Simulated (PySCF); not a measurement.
These compounds are isomers of formula C7H9ClO3.

A. `C(OC)(=O)[C@@H]1OC=CC[C@H]1Cl`
B. SMILES C=CCC1(Cl)COC(=O)OC1
C. SMILES Cl[C@@H]1[C@H]([C@@H]2CCOC(=O)O2)C1

Spectrum 1. ¹³C{¹H} NMR (computed): δ 149.5 (C), 79.1 (CH), 68.5 (CH2), 39.2 (CH), 30.9 (CH2), 27.1 (CH), 14.4 (CH2).

Spectrum 2. ¹³C{¹H} NMR (computed): δ 177.2 (C), 151.3 (CH), 101.2 (CH), 81.4 (CH), 57.9 (CH), 52.0 (CH3), 30.9 (CH2).

Spectrum 3. ¹³C{¹H} NMR (computed): δ 148.7 (C), 140.5 (CH), 129.4 (CH2), 75.9 (CH2), 63.9 (C), 44.2 (CH2).

Calculated, not measured (PySCF 2.14.0 with density-fitted response routines): NMR shieldings at PBE0/pcSseg-1/GIAO, geometry: GFN2-xTB. No solvent, relativity neglected, one computed conformer, rapidly exchanging positions averaged.

Referencing at the same level of theory: ¹³C against TMS. Shifts are as computed. Against solution values, carbons near 30 ppm lie about +3 ppm off and those near 130 ppm about +5 ppm; carbons on Cl a further +6 ppm. Of 1211 compounds with measured shifts, 218 miss one by over three times the rms of a fit or turn the order of signals round; such compounds aren't used in these exercises. Carbons bonded to Cl come out too deshielded.

Problem. Which spectrum belongs to which compound?

Solution. 1–C, 2–A, 3–B.

- Spectrum 1 (C): 7 ¹³C signals; δC 149.5 is a carbonate carbon; δC 79.1 is an sp3 CH bonded to O.
- Spectrum 2 (A): 7 ¹³C signals; δC 177.2 is an ester carbonyl carbon; δC 151.3 is an alkene carbon bearing oxygen.
- Spectrum 3 (B): 6 ¹³C signals; δC 148.7 is a carbonate carbon; δC 140.5 is an alkene CH.

Cost: 3 timed runs behind this (PBE0/pcSseg-1 NMR shielding; inputs of 20 atoms) took 50 s to 5.1 min of wall time each, on one thread of Intel Xeon Platinum 8488C or Intel Xeon at 2.5 GHz (where recorded). Some hosts were shared, so the times are rough.
